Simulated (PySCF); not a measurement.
**Basis-set dependence of population analyses: `C#C[SiH2]/C=C\F`**

Compound: C4H5FSi.
Geometry (PBE0-D3(BJ)/def2-SVP, Å), atoms numbered from 1 in this order:
```
atom  x, y, z in Å
C1     2.9850   -0.8689    0.5554
C2     1.9535   -0.2277    0.4811
Si3    0.3986    0.7444    0.3675
C4    -1.0224   -0.4459    0.1225
C5    -2.2874   -0.0471    0.0298
F6    -2.6279    1.2389    0.1061
H7     3.8978   -1.4346    0.6201
H8     0.2325    1.5321    1.6234
H9     0.5102    1.6952   -0.7768
H10   -0.8392   -1.5214    0.0479
H11   -3.1624   -0.6907   -0.1126
```

PBE0 throughout (PySCF), one geometry, spherical d and f functions. One conformer (not necessarily the lowest) at the PBE0-D3(BJ)/def2-SVP geometry, without solvent, vibrations or thermal averaging. The first 7 of 10 kinds of atom are listed.

Mulliken charges (e):

```csv
basis,functions,C1,C2,Si3,C4,C5,F6,H7
STO-3G,39,-0.145,-0.238,+0.657,-0.291,+0.016,-0.073,+0.113
6-31G,68,-0.334,-0.242,+0.739,-0.525,+0.189,-0.298,+0.264
pcSseg-0,68,-0.379,-0.419,+1.025,-0.830,+0.206,-0.339,+0.285
6-31G*,98,-0.197,-0.182,+0.421,-0.451,+0.193,-0.279,+0.236
cc-pVDZ,113,-0.146,-0.035,+0.376,-0.272,+0.203,-0.159,+0.023
def2-SVP,113,-0.234,-0.032,+0.506,-0.340,+0.219,-0.199,+0.051
aug-cc-pVDZ,187,+1.171,-0.780,-0.331,+0.283,+0.767,-0.437,-0.463
"6-311+G(2d,p)",200,-0.648,+0.196,+0.616,-0.178,-0.062,-0.252,+0.164
def2-TZVP,222,-0.187,-0.174,+0.323,-0.317,+0.091,-0.177,+0.183
cc-pVTZ,254,-0.098,-0.227,+0.333,-0.308,+0.098,-0.156,+0.159
IGLO-III,269,-0.228,-0.198,+0.768,-0.321,+0.155,-0.237,+0.159
```

IAO charges (e):

```json
{"basis": "STO-3G", "functions": "39", "C1": "-0.156", "C2": "-0.308", "Si3": "+0.769", "C4": "-0.453", "C5": "+0.025", "F6": "-0.090", "H7": "+0.155"}
{"basis": "6-31G", "functions": "68", "C1": "-0.182", "C2": "-0.296", "Si3": "+0.643", "C4": "-0.463", "C5": "+0.140", "F6": "-0.247", "H7": "+0.203"}
{"basis": "pcSseg-0", "functions": "68", "C1": "-0.167", "C2": "-0.305", "Si3": "+0.651", "C4": "-0.478", "C5": "+0.149", "F6": "-0.237", "H7": "+0.194"}
{"basis": "6-31G*", "functions": "98", "C1": "-0.172", "C2": "-0.330", "Si3": "+0.767", "C4": "-0.501", "C5": "+0.182", "F6": "-0.252", "H7": "+0.199"}
{"basis": "cc-pVDZ", "functions": "113", "C1": "-0.182", "C2": "-0.324", "Si3": "+0.759", "C4": "-0.500", "C5": "+0.177", "F6": "-0.253", "H7": "+0.202"}
{"basis": "def2-SVP", "functions": "113", "C1": "-0.173", "C2": "-0.324", "Si3": "+0.770", "C4": "-0.498", "C5": "+0.181", "F6": "-0.254", "H7": "+0.196"}
{"basis": "aug-cc-pVDZ", "functions": "187", "C1": "-0.191", "C2": "-0.324", "Si3": "+0.763", "C4": "-0.503", "C5": "+0.177", "F6": "-0.266", "H7": "+0.207"}
{"basis": "6-311+G(2d,p)", "functions": "200", "C1": "-0.189", "C2": "-0.334", "Si3": "+0.795", "C4": "-0.512", "C5": "+0.177", "F6": "-0.267", "H7": "+0.207"}
{"basis": "def2-TZVP", "functions": "222", "C1": "-0.188", "C2": "-0.336", "Si3": "+0.804", "C4": "-0.516", "C5": "+0.183", "F6": "-0.266", "H7": "+0.207"}
{"basis": "cc-pVTZ", "functions": "254", "C1": "-0.188", "C2": "-0.333", "Si3": "+0.790", "C4": "-0.513", "C5": "+0.182", "F6": "-0.264", "H7": "+0.207"}
{"basis": "IGLO-III", "functions": "269", "C1": "-0.189", "C2": "-0.335", "Si3": "+0.803", "C4": "-0.515", "C5": "+0.179", "F6": "-0.267", "H7": "+0.208"}
```

Question: Which scheme is steadiest as the basis changes?

Answer: Largest range over the bases for any column: IAO 0.18 e, Mulliken 1.82 e. IAO charges move least and Mulliken charges most, counted in e. Without the minimal STO-3G basis the ranges are IAO 0.16, Mulliken 1.82 e.

Question: How much do the charges still move between the two largest bases, cc-pVTZ and IGLO-III?

Answer: At most, over all atoms: Mulliken 0.435 e, IAO 0.013 e.

Question: What do the same runs give for the total energy, the frontier levels and the dipole moment?

Answer: 
| basis | energy (Eh) | HOMO (eV) | LUMO (eV) | μ (D) |
| --- | --- | --- | --- | --- |
| STO-3G | -537.6043 | -4.83 | 3.46 | 0.70 |
| 6-31G | -544.1505 | -7.64 | -0.27 | 1.91 |
| pcSseg-0 | -543.3551 | -7.87 | -0.51 | 1.80 |
| 6-31G* | -544.2389 | -7.52 | -0.29 | 1.73 |
| cc-pVDZ | -544.2753 | -7.64 | -0.48 | 1.64 |
| def2-SVP | -543.9846 | -7.74 | -0.57 | 1.68 |
| aug-cc-pVDZ | -544.2932 | -7.82 | -0.77 | 1.63 |
| 6-311+G(2d,p) | -544.3529 | -7.85 | -0.80 | 1.71 |
| def2-TZVP | -544.3785 | -7.82 | -0.74 | 1.70 |
| cc-pVTZ | -544.3700 | -7.78 | -0.68 | 1.67 |
| IGLO-III | -544.3827 | -7.83 | -0.79 | 1.70 |

The dipole is fixed by the density alone, so its range of 1.21 D shows that the density itself changes with the basis, not only its division among atoms.

Timing: 11 timed runs behind this (inputs of 11 atoms) needed 3.1 to 33 s of wall time each (median 9.9 s), on one thread of Arm Neoverse V1. Among them: PBE0/STO-3G NMR shielding, 3.1 s; PBE0/6-31G NMR shielding, 5.9 s; PBE0/def2-SVP NMR shielding, 8.5 s; PBE0/6-311+G(2d,p) NMR shielding, 21 s; PBE0/def2-TZVP NMR shielding, 25 s; PBE0/IGLO-III NMR shielding, 33 s. Each time covers all that its run computed. The hosts were shared with other jobs.
